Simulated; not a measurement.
The numbers below are computed, except where a source is named.
Exchange energies: the exact (Fock) value of the Kohn-Sham orbitals and density-functional approximations, in hartree. Species: Ra [Rn] 7s2; Cr [Ar] 3d5 4s1; Ba+ [Xe] 6s1. Level of theory: non-relativistic Kohn-Sham, exchange-only B88, spin-polarised, spherical densities, point nucleus (a radial shooting solver on a logarithmic mesh with Libxc functionals). Every spin shell is full or empty, so the densities are truly spherical. Functionals are evaluated on that one density, not self-consistently.

| functional | Ra | Cr | Ba+ |
|---|---|---|---|
| exact | -401.264 | -47.5849 | -188.939 |
| LDA | -386.47 | -44.535 | -180.15 |
| PBEsol | -394.16 | -46.306 | -184.81 |
| revPBE | -400.07 | -47.649 | -188.37 |
| RPBE | -400.19 | -47.698 | -188.46 |
| AM05 | -387.18 | -44.861 | -180.71 |
| B86b | -401.09 | -47.780 | -188.91 |
| TPSS | -399.31 | -47.774 | -188.31 |
| revTPSS | -397.52 | -47.422 | -187.17 |
| Tao-Mo | -397.78 | -47.537 | -187.37 |

Time and hardware: 3 timed runs behind this needed 0.25 to 0.44 s of wall time each, on one thread (processor not recorded).
